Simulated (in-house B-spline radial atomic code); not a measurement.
Inner levels of meitnerium as electrons are removed. A shift is the extra binding of the orbital against the neutral atom ([Rn] 5f14 6d7 7s2). The density at the nucleus is averaged over the nuclear charge. Computed with an all-electron radial atomic-structure program (B-spline basis): Dirac-Hartree-Fock, average of the configuration, finite nuclei.

For ions that NIST doesn't list, the configuration is carried over from the isoelectronic series.

| ion | configuration | shift of 4f5/2 (eV) | shift of 4p3/2 (eV) | shift of 2p3/2 (eV) | radius of 4f5/2 (bohr) | radius of 4p3/2 (bohr) | radius of 2p3/2 (bohr) | Σ<r²> (bohr²) | change of density at nucleus (bohr⁻³) |
| --- | --- | --- | --- | --- | --- | --- | --- | --- | --- |
| Mt35+ | [Xe] 4f14 5d6 | 1067.38 | 1063.55 | 1115.66 | 0.25628 | 0.27515 | 0.046066 | 7.1338 | -5772.5 |
| Mt36+ | [Xe] 4f14 5d5 | 1117.07 | 1112.82 | 1171.19 | 0.25587 | 0.27494 | 0.046065 | 6.7412 | -4222.5 |
| Mt37+ | [Xe] 4f14 5d4 | 1167.3 | 1162.61 | 1227.46 | 0.25546 | 0.27472 | 0.046063 | 6.3575 | -2635 |
| Mt38+ | [Xe] 4f14 5d3 | 1218.07 | 1212.92 | 1284.48 | 0.25504 | 0.27449 | 0.046061 | 5.9826 | -1010.3 |
| Mt39+ | [Xe] 4f14 5d2 | 1269.37 | 1263.73 | 1342.24 | 0.2546 | 0.27426 | 0.046059 | 5.616 | 652.1 |
| Mt40+ | [Xe] 4f14 5d1 | 1321.2 | 1315.06 | 1400.74 | 0.25416 | 0.27402 | 0.046058 | 5.2576 | 2351.7 |
| Mt41+ | [Xe] 4f14 | ? | ? | ? | ? | ? | ? | ? | ? |
| Mt42+ | [Kr] 4d10 4f14 5s2 5p5 | 1429.34 | 1421.51 | 1523.46 | 0.2532 | 0.27384 | 0.046053 | 4.6059 | 3458.7 |
| Mt43+ | [Kr] 4d10 4f14 5s2 5p4 | 1485.58 | 1476.56 | 1587.59 | 0.25268 | 0.27355 | 0.046051 | 4.3101 | 2801.4 |
| Mt44+ | [Kr] 4d10 4f14 5s2 5p3 | ? | ? | ? | ? | ? | ? | ? | ? |
| Mt45+ | [Kr] 4d10 4f14 5s2 5p2 | 1599.39 | 1587.9 | 1717.77 | 0.25163 | 0.27295 | 0.046045 | 3.734 | 1402.1 |
| Mt46+ | [Kr] 4d10 4f14 5s2 5p1 | 1656.97 | 1644.19 | 1783.82 | 0.2511 | 0.27264 | 0.046043 | 3.4535 | 658.2 |
| Mt47+ | [Kr] 4d10 4f14 5s2 | 1714.99 | 1700.89 | 1850.51 | 0.25056 | 0.27233 | 0.04604 | 3.1778 | -115.4 |
| Mt48+ | [Kr] 4d10 4f14 5s1 | ? | ? | ? | ? | ? | ? | ? | ? |
| Mt49+ | [Kr] 4d10 4f14 | 1839.49 | 1822.51 | 1993.65 | 0.24934 | 0.27136 | 0.046033 | 2.7188 | -87017.9 |
| Mt50+ | [Kr] 4d10 4f13 | 1927.45 | 1905.52 | 2096.46 | 0.24749 | 0.27028 | 0.046034 | 2.6182 | -84773.7 |
| Mt51+ | [Kr] 4d10 4f12 | 2016.45 | 1989.33 | 2200.74 | 0.24567 | 0.2692 | 0.046036 | 2.5205 | -82463 |
| Mt52+ | [Kr] 4d10 4f11 | 2106.47 | 2073.94 | 2306.49 | 0.24388 | 0.26812 | 0.046037 | 2.4254 | -80086 |
| Mt53+ | [Kr] 4d10 4f10 | 2197.53 | 2159.33 | 2413.71 | 0.24213 | 0.26704 | 0.046039 | 2.333 | -77642.5 |

(1) Fill in the row of Mt41+.

(2) Fill in the row of Mt44+.

(3) Fill in the row of Mt48+.

## Answers

(1) shift of 4f5/2 (eV): 1373.56; shift of 4p3/2 (eV): 1366.89; shift of 2p3/2 (eV): 1459.98; radius of 4f5/2 (bohr): 0.25372; radius of 4p3/2 (bohr): 0.27377; radius of 2p3/2 (bohr): 0.046056; Σ<r²> (bohr²): 4.907; change of density at nucleus (bohr⁻³): 4088.6.

(2) shift of 4f5/2 (eV): 1542.26; shift of 4p3/2 (eV): 1532.02; shift of 2p3/2 (eV): 1652.36; radius of 4f5/2 (bohr): 0.25215; radius of 4p3/2 (bohr): 0.27325; radius of 2p3/2 (bohr): 0.046048; Σ<r²> (bohr²): 4.0195; change of density at nucleus (bohr⁻³): 2116.1.

(3) shift of 4f5/2 (eV): 1777.02; shift of 4p3/2 (eV): 1761.5; shift of 2p3/2 (eV): 1921.77; radius of 4f5/2 (bohr): 0.24995; radius of 4p3/2 (bohr): 0.27185; radius of 2p3/2 (bohr): 0.046036; Σ<r²> (bohr²): 2.9465; change of density at nucleus (bohr⁻³): -43096.8.

Run times: 20 timed runs behind this needed 0.53 to 2.5 s of wall time each (median 0.91 s), on one thread (processor not recorded).
